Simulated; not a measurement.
Input (CAM-B3LYP/def2-TZVPD):

Input:
```yaml
crystal:
  periodic: [false, false, false]
  atoms:
    - {symbol: Ba, position_ang: [-0.00000000, -0.00000000, -0.24333519]}
    - {symbol: O, position_ang: [0.00000000, 0.00000000, 1.70334633]}
basis:
  gaussian:
    orbitals: def2-TZVPD
hamiltonian:
  xc: {name: CAM-B3LYP}
total_charge: -1
magnetization: {spin_polarized: true, initial_magnetization: 1}
```

End of the output:

```
WARN dft: RAYON_NUM_THREADS=1 ignored (pool sized by the plan → 1); use --threads N
Functional definition: CAM-B3LYP
integrals: 0.02 GiB planned
471 factors; their error is unknown
integrals: 0.05 GiB planned
132 factors; integrals over basis functions are off by at most 1.3e-4 eV
mean field: 0.26 GiB planned
mean field evaluation 1: about -2734.6421 eV, gradient 3.0e1 eV
mean field evaluation 2: about -2721.8225 eV, gradient 7.2e1 eV
mean field evaluation 4: about -2740.0391 eV, gradient 5.9e0 eV
mean field evaluation 8: about -2740.3798 eV, gradient 2.4e-1 eV
mean field evaluation 16: about -2740.3914 eV, gradient 2.8e-3 eV
mean field evaluation 32: about -2740.3914 eV, gradient 1.9e-5 eV
mean field -2740.39136361 eV, -100.7075251086 hartree, gradient 1.9e-5 eV, S^2 0.750383; 1 other end points of the search recorded, 0 dependent functions left out
reference -2740.39144361 eV, -100.7075280487 hartree; 10, 9 occupied and 70, 71 virtual orbitals, 471 factors
Total energy: -2740.39144361 eV, -100.7075280487 hartree
```
